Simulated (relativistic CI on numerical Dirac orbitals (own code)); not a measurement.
One change at a time: Ra20+

Base calculation: Dirac-Coulomb-Breit CI, KLI orbitals optimised for each configuration, QED by a radiative potential, unscaled Slater integrals.

Configurations in the expansion (outside the closed core [Kr] 4d10 4f14): 5s2 5p6, 5s2 5p5 5d, 5s 5p6 5d, 5s2 5p5 5f, 5s 5p6 5f, 5s2 5p5 5g, 5s2 5p5 6s, 5s 5p6 5g, 5s2 5p5 6p, 5p6 5d2, 5p5 5d3, 5p5 5d2 5f, 5p5 5d2 5g, 5p5 5d2 6s. Double excitations out of closed p, d and f shells are left out; levels of such configurations are missing from the list, as are those of other unlisted configurations, and high levels can miss mixing partners. These lack a partner that the ground configuration has and come out too high: 5s2 5p5 6p.

Variants: (1) QED terms removed; (2) only the first 3 configurations. Shifts of the energy above 5s2 5p6 1S_0, in cm⁻¹, for the lowest level and the first level of each name with at least 55 % of one term (blank where a level changes its place among those of its configuration and J or its character, or is not in the variant):

| Level | Base | Δ(1) | Δ(2) |
| --- | --- | --- | --- |
| 5s2 5p6 1S_0 | 0 | 0 | 0 |
| 5s2 5p5 5d 3P°_0 | 673974 | +793 | -304 |
| 5s2 5p5 5d 3P°_1 | 692741 | +779 | -301 |
| 5s2 5p5 5d 3F°_3 | 707718 | +794 | +1177 |
| 5s2 5p5 5d 3F°_4 | 754699 | +645 | +1977 |
| 5s2 5p5 5d 3D°_3 | 790860 | +642 | -133 |
| 5s2 5p5 5d 3F°_2 | 1075174 | +619 | +1882 |
| 5s2 5p5 5d 1P°_1 | 1172684 | +616 | -258 |
| 5s 5p6 5d 3D_1 | 1546732 | +3307 | +53106 |
| 5s2 5p5 6s 3P°_2 | 1562761 | -1367 |  |
| 5s 5p6 5d 3D_2 | 1568806 | +3383 | +43672 |
| 5s2 5p5 6s 1P°_1 | 1572019 | -1367 |  |
| 5s2 5p5 5f 3G_4 | 1651075 | +703 |  |
| 5s2 5p5 5f 3G_5 | 1653279 | +653 |  |

At this charge energies of transitions that change n are usually good to better than 1 %, and those within a shell (Δn = 0) to a few per cent.

Ionisation energy from the two ground configurations alone: base 550.459 eV. The NIST ASD value (theoretical) is 570 eV. The gap of more than 2 % comes from missing correlation, or from a tabulated value that is itself an estimate.

LS names give the leading component of a level, which can be under half, so a name can repeat, a term be missing and a line seem to break the LS rules.

Run times: 3 timed runs behind this took 0.18 to 1.2 s of wall time each, on one thread of Intel Xeon 6975P-C (Granite Rapids). The hosts were shared, so the times are rough.
